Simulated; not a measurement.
Bk72+, 25 electrons, occupied as [Ar] 3d7 (the NIST ground configuration). All-electron calculation, non-relativistic Kohn-Sham, TPSS, spin-polarised, spherical densities, point nucleus; open shells are filled with parallel spins first (spin-orbit coupling, left out, can overturn this in heavy ions); meta-GGA in the generalised Kohn-Sham scheme; relativity is left out, which matters for an element this heavy. Program: a radial shooting solver on a logarithmic mesh with Libxc functionals.

Radial electron density D(r) = 4 pi r^2 rho(r):

| r (bohr) | D(r) (e/bohr) | spin D(r) |
|---|---|---|
| 0.0006419 | 3.002 | -0.0000840 |
| 0.0007966 | 4.488 | -0.000125 |
| 0.0009966 | 6.757 | -0.000189 |
| 0.001237 | 9.935 | -0.000277 |
| 0.001535 | 14.44 | -0.000403 |
| 0.001905 | 20.71 | -0.000576 |
| 0.002384 | 29.54 | -0.000818 |
| 0.002958 | 40.72 | -0.00112 |
| 0.003672 | 54.65 | -0.00148 |
| 0.004557 | 71.00 | -0.00186 |
| 0.005701 | 89.27 | -0.00216 |
| 0.007075 | 106.0 | -0.00199 |
| 0.008781 | 118.8 | -0.000431 |
| 0.0109 | 125.0 | 0.00526 |
| 0.01363 | 123.6 | 0.0241 |
| 0.01692 | 117.8 | 0.0780 |
| 0.021 | 115.2 | 0.228 |
| 0.02607 | 123.7 | 0.617 |
| 0.03261 | 144.9 | 1.60 |
| 0.04047 | 165.4 | 3.65 |
| 0.05023 | 167.7 | 7.47 |
| 0.06234 | 147.0 | 13.4 |
| 0.07737 | 123.0 | 20.4 |
| 0.0968 | 119.7 | 25.7 |
| 0.1201 | 127.5 | 25.1 |
| 0.1491 | 111.4 | 18.3 |
| 0.1851 | 66.28 | 9.25 |
| 0.2315 | 22.87 | 2.84 |
| 0.2873 | 4.437 | 0.514 |
| 0.3566 | 0.4145 | 0.0468 |
| 0.4426 | 0.01580 | 0.00181 |

D(r) has 3 maxima, at r = 0.0116, 0.0460, 0.121 bohr, and minima at 0.0202, 0.0886 bohr, inside which lie 1.93, 11.65 electrons.

Timing: the calculation behind this took 0.11 s of wall time on one thread (processor not recorded).
